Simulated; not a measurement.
# Energy profile

The step: SiH₃Cl ([SiH3][Cl]) + CH₅N ([CH3][NH2]) → CH₆ClNSi ([CH3][NH][SiH2][Cl]) + H₂; bonds formed: Si1–N7, H2–H6; bonds broken: Si1–H2, H6–N7 (atoms numbered as in the saddle structure below).

Si1  (-1.215, 0.553, 0.103)
H2  (-0.708, -0.211, 1.704)
H3  (-1.372, 1.065, -1.300)
H4  (-2.528, -0.066, 0.392)
Cl5  (-0.694, 2.365, 0.968)
H6  (-0.224, -0.842, 0.944)
N7  (0.067, -0.743, -0.257)
C8  (1.446, -0.273, -0.380)
H9  (-0.178, -1.404, -0.988)
H10  (1.693, 0.310, 0.511)
H11  (1.581, 0.365, -1.256)
H12  (2.133, -1.118, -0.441)
(Å)

Electronic energies by CCSD(T) at an estimated basis limit (MP2 extrapolated from triple and quadruple zeta, plus CCSD(T) − MP2 in triple zeta), on PBE0-D4/def2-TZVP structures; CH8ClNSi, singlet; no counterpoise correction. Computed with an electronic-structure code (basis: def2-TZVPP and def2-QZVPP); correlated methods freeze the cores. Extrapolation: Hartree–Fock as exp(−7.88 √X), correlation as X^−2.97.

(1) Give the profile in eV, counted from the separated reactants. (Judge from chemistry; the value comes from the calculation.)

T1 diagnostic: at most 0.011.

Answers

(1) Computed:
| point | eV |
| --- | --- |
| separated: SiH3Cl (linked as [SiH3][Cl]; Si1, H2, H3, H4, Cl5; singlet) + CH5N (linked as [CH3][NH2]; H6, N7, C8, H9, H10, H11, H12; singlet) | 0.000 |
| start structure | -0.376 |
| saddle | 1.674 |
| end structure | -0.551 |
| separated: CH6ClNSi (linked as [CH3][NH][SiH2][Cl]; Si1, H3, H4, Cl5, N7, C8, H9, H10, H11, H12; singlet) + H2 (H2, H6; singlet) | -0.516 |

For scale, one of the runs: CCSD(T)/def2-TZVPP, 258 basis functions (an equivalent command: `dft run in.yaml --threads 4`). Time: 2.2 min of wall clock on 4 CPU threads; the host was shared. Peak host memory: 5.7 GiB.
